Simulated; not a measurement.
Valence configurations of the einsteinium ion Es3+ (all share [Rn]). Method: scalar-relativistic Kohn-Sham, r2SCAN, spin-polarised, spherical densities, finite nucleus; open shells are filled with parallel spins first (spin-orbit coupling, left out, can overturn this in heavy ions); meta-GGA in the generalised Kohn-Sham scheme; Fermi nuclear charge, rms radius 5.85 fm (estimated from 0.836 A^(1/3) + 0.57 fm); computed with a radial shooting solver on a logarithmic mesh with Libxc functionals. Energies are relative to 5f10; eigenvalues in eV for spin up.

valence          E (eV)  moment (Bohr magnetons)    e(5f)    e(6d)    e(7p)    e(7s)
5f10              0.000                        4  -35.267        -        -        -
5f9.5 7p0.5       8.227                        5  -39.661        -  -18.425        -
5f9 7p1          17.532                        6  -44.082        -  -19.890        -
5f9 7s1           9.869                        6  -42.553        -        -  -26.881
5f9.5 6d0.5       4.594                        5  -37.851  -24.424        -        -
5f8.5 7s0.5 7p1  24.167                        7  -47.809        -  -20.778  -28.706
5f8.5 6d0.5 7p1  23.721                        7  -46.768  -28.895  -20.214        -
5f8 7s2          25.270                        6  -50.225        -        -  -28.440
5f9.5 7s0.5       4.614                        5  -38.888        -        -  -25.270
5f7.5 6d0.5 7p2  47.899                        9  -55.833  -33.161  -22.567        -

NIST lists [Rn] 5f10 as the ground configuration; this level of theory agrees among the configurations tried. The energies are those of spherical high-spin densities, not of single terms.

Run times: 10 timed runs behind this took 0.31 to 0.36 s of wall time each (median 0.33 s), on one thread (processor not recorded).
